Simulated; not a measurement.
The cluster InGa₅. Charge 0, multiplicity 1. Geometry relaxed at PBE-D4/def2-SVP.

| atom | x (Å) | y (Å) | z (Å) |
| --- | --- | --- | --- |
| Ga1 | -1.1223 | 1.3321 | -0.8603 |
| Ga2 | 2.1345 | -0.4781 | -0.1718 |
| Ga3 | -2.0150 | -0.7059 | 0.3939 |
| Ga4 | 0.7681 | 1.3557 | 0.8879 |
| Ga5 | -0.0218 | -0.8205 | 1.9835 |
| In6 | 0.2564 | -0.6833 | -2.2332 |

In the def2 sets In takes a core potential; there is no spin–orbit coupling. The restricted singlet is unstable towards broken spin symmetry in Hartree–Fock (as tested in another run); at PBE-D4/def2-SVP this wasn't settled. The structure comes from a short search, and lower isomers may exist.

Estimate the harmonic wavenumbers at RKS PBE-D4/def2-SVP (unscaled). Is this a minimum?

35, 43, 64, 78, 85, 127, 133, 156, 167, 183, 192, 199 cm⁻¹. Yes, no mode is imaginary beyond noise. Zero-point energy 8.7 kJ/mol. Run time 92 s (4 threads of Arm Neoverse V2 on a shared host).
